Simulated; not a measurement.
Sr II, 37 electrons, occupied as [Kr] 5s1 (the NIST ground configuration).

Method: Dirac Kohn-Sham, LDA (Slater exchange, Perdew-Wang correlation), spin-unpolarised, spherical densities, point nucleus; computed with a radial shooting solver on a logarithmic mesh with Libxc functionals.

Energy parts (eV):
total: -86420.572
kinetic: 88993.451
electron-nucleus: -208416.793
Hartree: 35756.218
exchange-correlation: -2753.448

Orbitals (lengths in bohr, moments of r in powers of bohr; <r^-3> diverges for s and p1/2):
[
 {"orbital": "1s1/2", "occ.": "2", "eigenvalue (eV)": "-15912.98", "<r^4>": "0.00001107", "<r^-3>": "-", "small-component weight": "1.90e-02"},
 {"orbital": "2s1/2", "occ.": "2", "eigenvalue (eV)": "-2160.434", "<r^4>": "0.002130", "<r^-3>": "-", "small-component weight": "3.82e-03"},
 {"orbital": "2p1/2", "occ.": "2", "eigenvalue (eV)": "-1968.312", "<r^4>": "0.001439", "<r^-3>": "-", "small-component weight": "3.83e-03"},
 {"orbital": "2p3/2", "occ.": "4", "eigenvalue (eV)": "-1900.030", "<r^4>": "0.001578", "<r^-3>": "1710", "small-component weight": "3.72e-03"},
 {"orbital": "3s1/2", "occ.": "2", "eigenvalue (eV)": "-339.0235", "<r^4>": "0.1225", "<r^-3>": "-", "small-component weight": "9.66e-04"},
 {"orbital": "3p1/2", "occ.": "2", "eigenvalue (eV)": "-269.2324", "<r^4>": "0.1335", "<r^-3>": "-", "small-component weight": "9.15e-04"},
 {"orbital": "3p3/2", "occ.": "4", "eigenvalue (eV)": "-258.7411", "<r^4>": "0.1449", "<r^-3>": "265.5", "small-component weight": "8.86e-04"},
 {"orbital": "3d3/2", "occ.": "4", "eigenvalue (eV)": "-135.7379", "<r^4>": "0.1849", "<r^-3>": "36.28", "small-component weight": "7.71e-04"},
 {"orbital": "3d5/2", "occ.": "6", "eigenvalue (eV)": "-133.9055", "<r^4>": "0.1902", "<r^-3>": "34.88", "small-component weight": "7.63e-04"},
 {"orbital": "4s1/2", "occ.": "2", "eigenvalue (eV)": "-47.3103", "<r^4>": "6.750", "<r^-3>": "-", "small-component weight": "1.85e-04"},
 {"orbital": "4p1/2", "occ.": "2", "eigenvalue (eV)": "-30.0214", "<r^4>": "12.26", "<r^-3>": "-", "small-component weight": "1.45e-04"},
 {"orbital": "4p3/2", "occ.": "4", "eigenvalue (eV)": "-28.8314", "<r^4>": "13.40", "<r^-3>": "30.17", "small-component weight": "1.40e-04"},
 {"orbital": "5s1/2", "occ.": "1", "eigenvalue (eV)": "-8.5813", "<r^4>": "417.5", "<r^-3>": "-", "small-component weight": "2.71e-05"}
]

The highest occupied level is 5s1/2 at -8.581 eV. For comparison, the ionisation energy in NIST's Atomic Spectra Database is 11.030 eV (measured). In exact Kohn-Sham theory the highest level is minus the ionisation energy, but local and semilocal functionals leave it too shallow, through self-interaction and a potential that decays too fast; potentials with the right tail come closer. Summed over all electrons, <r^2> = 43.31 bohr^2, which gives a Langevin (diamagnetic) susceptibility term of -34.3 x 10^-6 cm^3/mol. The density falls to 0.001 e/bohr^3 at r = 4.46 bohr.

Beside tabulated values, note that spin-unpolarised runs miss the spin-polarisation part of the exchange energy of open shells.

Timing: the run behind this took 0.15 s of wall time on one thread (processor not recorded).
